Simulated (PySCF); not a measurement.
**Electron correlation in Be (beryllium, neutral)**

[He] 2p2, high-spin 3P determinant (an excited configuration). Computed with PySCF 2.14 in dyall-acv3z (15s9p4d2f, 76 functions), with the spin-free X2C one-electron Hamiltonian (Gaussian nucleus). Frozen: nothing; 4 electrons correlated; the 5 highest virtual orbitals of each spin left out.

```
  level  correlation energy (mhartree)
   CCSD                         -54.80
    (T)                          -0.09
CCSD(T)                         -54.89
```

Diagnostics: T1 = 0.0037, D1 = 0.0074, largest double amplitude 0.041.

Problem. Is a single reference adequate?

Solution. Yes: T1 lies below 0.03 and no double amplitude reaches 0.07.
